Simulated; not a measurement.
Calculated with an electronic-structure code (gas phase, PBE0-D4/def2-TZVP geometries, no zero-point term in ΔE). CBS: MP2 limit from def2 TZ/QZ plus the TZ coupled-cluster correction, frozen cores. DFT in def2-TZVPP. def2 core potentials past Kr. For In outer-core shells are correlated without core-valence functions, which leaves a few kJ/mol of doubt a bond. Each species was taken in one conformer, which may not be the lowest.

Reaction (formal exchange of groups at the In–O bond): `CC(C)[O][In]([Cl])[Cl]` + `C=C[SiH3]` → `[SiH3][In]([Cl])[Cl]` + `C=COC(C)C`

```
             level  ΔE (kJ/mol)  difference from CCSD(T)/CBS
           ωB97M-V         10.8                        -14.6
            B2PLYP         13.6                        -11.8
              PBE0         -5.7                        -31.1
SCS-MP2/def2-TZVPP         25.8                          0.4
   CCSD/def2-TZVPP         18.7                         -6.7
CCSD(T)/def2-TZVPP         21.3                         -4.1
     HF/def2-QZVPP         14.9                        -10.5
      HF/CBS(def2)         15.1                        -10.3
     MP2/CBS(def2)         28.3                          2.9
    CCSD/CBS(def2)         22.8                         -2.6
       CCSD(T)/CBS         25.4                            0
```

Largest T1 diagnostic among the species: 0.014.

The D4 term adds +5.6 kJ/mol with B3LYP and +2.9 kJ/mol with PBE0; it sums over pairs of atoms, weighted by their polarisabilities, and B3LYP, whose exchange is more repulsive, gets the larger term. In def2-TZVPP, CCSD(T) changes the Hartree–Fock value by +8.4 kJ/mol (the triples alone add +2.6 kJ/mol) and MP2 changes it by +11.2 kJ/mol.

B3LYP here is the variant with VWN-RPA as its local correlation; programs differ in this.

CCSD(T)/CBS has its own doubt, a few kJ/mol and more with outer-core shells, so smaller differences from it don't rank the levels.

Wall-clock times of runs on species here (7 to 16 atoms): PBE0-D4/def2-TZVPP single point (4 runs), 1.9 to 3.4 s each on 2 to 4 threads, plus one NVIDIA H100 GPU for 2 of the runs; PBE0-D4/def2-TZVP vibrational analysis (3 runs), 65 s to 2.5 min each on 2 to 4 threads, plus one NVIDIA H100 GPU for one of the runs. They ran on AMD EPYC 7R13 or Arm Neoverse V1 (where recorded). Some hosts and some GPUs were shared, and the program was a development build.
